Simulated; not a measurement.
Cl+, 16 electrons, occupied as [Ne] 3s2 3p4.

Method: scalar-relativistic Kohn-Sham, PBEsol, spin-polarised, spherical densities, finite nucleus; open shells are filled with parallel spins first; Fermi nuclear charge, rms radius 3.3654 fm; computed with a radial shooting solver on a logarithmic mesh with Libxc functionals.

Energy parts (eV):
part                      energy
total                 -12524.574
kinetic                12579.605
electron-nucleus      -29701.716
Hartree                 5333.372
exchange-correlation    -735.835

Orbitals (lengths in bohr, moments of r in powers of bohr):
| orbital | occ. | eigenvalue (eV) | <r> |
|---|---|---|---|
| 1s up | 1 | -2759.896 | 0.09107 |
| 1s down | 1 | -2759.527 | 0.09106 |
| 2s up | 1 | -265.0162 | 0.4448 |
| 2s down | 1 | -264.6627 | 0.4445 |
| 2p up | 3 | -204.3405 | 0.4071 |
| 2p down | 3 | -203.8525 | 0.4069 |
| 3s up | 1 | -32.9254 | 1.486 |
| 3s down | 1 | -30.7045 | 1.496 |
| 3p up | 3 | -20.2348 | 1.692 |
| 3p down | 1 | -18.1615 | 1.725 |

The highest occupied level is 3p down at -18.161 eV. Spin moment in Bohr magnetons: 2. The electron density at the nucleus is 3595 e/bohr^3 (large components only). For comparison, the ionisation energy in NIST's Atomic Spectra Database is 23.814 eV (measured). In exact Kohn-Sham theory the highest level is minus the ionisation energy, but local and semilocal functionals leave it too shallow, through self-interaction and a potential that decays too fast; potentials with the right tail come closer. Summed over all electrons, <r^2> = 20.51 bohr^2, which gives a Langevin (diamagnetic) susceptibility term of -16.2 x 10^-6 cm^3/mol. The density falls to 0.001 e/bohr^3 at r = 3.56 bohr. The spin density at the nucleus is -0.1000 e/bohr^3 (1s -0.2717, 2s 0.0725, 3s 0.0992).

Timing: the run behind this needed 0.1 s of wall time on one thread (processor not recorded).
